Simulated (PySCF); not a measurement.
Ranking problems on computed properties.

All species are isolated and taken at one optimised geometry, non-relativistic unless stated; the electronic structure was computed with PySCF and density fitting.

The conformers computed, where there is a choice (atom-mapped SMILES and torsion angles):
- `[CH3:1][S:2](=[O:3])(=[O:4])[c:5]1[cH:6][cH:7][cH:8][s:9]1`: C1–S2–C5–C6 116°
- `[O:1]=[CH:2][c:3]1[n:4][cH:5][n:6][n:7][c:8]1[O:9][SiH3:10]`: O1–C2–C3–N4 180°, N7–C8–O9–Si10 0°
- `[CH2:1]=[CH:2][P:3]([NH2:4])[CH2:5][CH2:6][CH3:7]`: C1–C2–P3–N4 157°, C2–P3–C5–C6 73°, P3–C5–C6–C7 179°, H–N4–P3–C2 170°, H–N4–P3–C2 -72°
- `[CH2:1]=[CH:2][P:3]([CH3:4])[N:5]([CH3:6])[CH3:7]`: C1–C2–P3–C4 -116°, C2–P3–N5–C6 165°
- `[CH3:1][CH2:2][P:3]([CH3:4])[PH2:5]`: C1–C2–P3–C4 -77°, H–P5–P3–C2 -85°, H–P5–P3–C2 -177°
- `[CH3:1][P:2]([CH3:3])[CH2:4][PH2:5]`: C1–P2–C4–P5 178°, H–P5–C4–P2 49°, H–P5–C4–P2 -43°

**Question.** Rank by HOMO–LUMO gap, lowest first (wB97X-D/def2-SVPD at GFN2-xTB geometries).
A. `CN(C)P(C)C=C`
B. `CS(=O)(=O)c1cccs1`
C. `C=CP(N)CCC`
D. `O=Cc1ncnnc1O[SiH3]`

**Answer.** D (7.77 eV), A (9.09 eV), C (9.29 eV), B (9.71 eV).

**Question.** Rank by electronic spatial extent ⟨r²⟩ about the centre of nuclear charge, lowest first (wB97X-D/def2-SVPD at GFN2-xTB geometries).
A. `C=CP(C)N(C)C`
B. `C(P(C=C)N)CC`
C. `n1cnc(C=O)c(n1)O[SiH3]`
D. `CS(=O)(=O)c1cccs1`

**Answer.** A (1062 bohr²), B (1222 bohr²), D (1491 bohr²), C (1637 bohr²).

**Question.** Rank by HOMO energy, highest first (wB97X-D/def2-SVPD at GFN2-xTB geometries).
A. `O=CC1=NC=NN=C1O[SiH3]`
B. `CS(=O)(=O)c1cccs1`
C. `C=CP(C)N(C)C`
D. `P(CCC)(N)C=C`

**Answer.** C (-7.52 eV), D (-7.80 eV), A (-9.22 eV), B (-9.53 eV).

**Question.** Rank by lowest triplet excitation (Tamm–Dancoff), lowest first (TDA wB97X-D/def2-SVPD at GFN2-xTB geometries).
A. `C(P(C=C)N)CC`
B. `CS(=O)(=O)c1cccs1`
C. `n1cnc(C=O)c(n1)O[SiH3]`
D. `C=CP(C)N(C)C`

**Answer.** C (2.25 eV), B (3.78 eV), A (4.15 eV), D (4.26 eV).

**Question.** Rank by smallest rotational constant, highest first (GFN2-xTB).
A. `CP(C)CP`
B. `C(P(C)P)C`
C. `C=CP(C)N(C)C`
D. `C=CP(N)CCC`

**Answer.** B (1.539 GHz), A (1.424 GHz), C (1.229 GHz), D (1.025 GHz).

**Question.** Rank by dipole moment, highest first (PBE0-D3(BJ)/def2-SVP).
A. `C=[C]B(Cl)Cl` [radical]
B. `Fc1cc[se]n1`
C. `[SH][Cu][SH]` [radical]
D. `Fc1cn[se]c1`
E. `FC1=CN=C[Se]1`

**Answer.** B (3.29 D), A (2.21 D), D (1.58 D), E (1.31 D), C (0.00 D).

**Question.** Give the two extremes of that set in atomic units.

**Answer.** `[SH][Cu][SH]` [doublet state]: 0.00 au; `Fc1cc[se]n1`: 1.29 au.

Wall-clock times: PBE0-D3(BJ)/def2-SVP geometry optimisation (5 runs, 5 to 8 atoms), 16 to 47 s each; TDDFT PBE0/def2-SVPD (2 runs, 15 atoms), 25 to 62 s each; TDDFT wB97X-D/def2-SVPD (4 runs, 15 to 19 atoms), 28 s to 2.4 min each. They ran on one thread of various AMD EPYC and Arm Neoverse processors (where recorded). Each time covers all that its run computed. Some hosts were shared, so the times are rough.
